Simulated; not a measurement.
CH4Cl3NTi (`C[NH][Ti]([Cl])([Cl])[Cl]`), relaxed with RKS PBE-D4/def2-SVP from a rough embedded geometry. The force threshold is 0.03 eV/Å; the program also tests the step.

The species carries charge 0 and has multiplicity 1.

Start:

```xyz
10

C     0.422   -1.462   -0.040
N    -0.577   -0.566    0.626
Ti   -0.419    1.332   -0.208
Cl   -0.734    1.210   -2.419
Cl    1.740    2.170    0.238
Cl   -2.013    2.727    0.802
H     0.109   -1.500   -1.105
H     1.415   -0.963    0.053
H     0.348   -2.443    0.415
H    -0.291   -0.506    1.638
```

```
         step  energy (eV)  largest force (eV/Å)  largest move (Å)
            1  -63240.3077                 2.704             0.000
            2  -63241.2117                 1.002             0.199
            3  -63241.3257                 0.987             0.104
 4 (rejected)  -63241.2739                 2.659             0.200
            5  -63241.3811                 0.402             0.097
            6  -63241.4004                 0.127             0.098
            7  -63241.4160                 0.072             0.150
            8  -63241.4228                 0.238             0.200
            9  -63241.4350                 0.070             0.121
10 (rejected)  -63241.4318                 0.360             0.125
           11  -63241.4373                 0.049             0.062
           12  -63241.4390                 0.103             0.098
           13  -63241.4398                 0.085             0.035
           14  -63241.4409                 0.101             0.078
           15  -63241.4417                 0.097             0.048
           16  -63241.4423                 0.078             0.050
           17  -63241.4427                 0.061             0.040
           18  -63241.4431                 0.027             0.020
```

End:

```xyz
10

C     0.533   -1.378    0.028
N    -0.254   -0.286    0.565
Ti   -0.433    1.380   -0.198
Cl   -1.215    1.055   -2.234
Cl    1.602    2.219   -0.340
Cl   -1.772    2.527    1.109
H     0.974   -1.087   -0.947
H     1.373   -1.654    0.705
H    -0.088   -2.286   -0.147
H    -0.721   -0.488    1.460
```

It took 44 s on 4 threads of an Arm Neoverse V2 on a shared host, with 0.22 GiB of host memory at the peak.
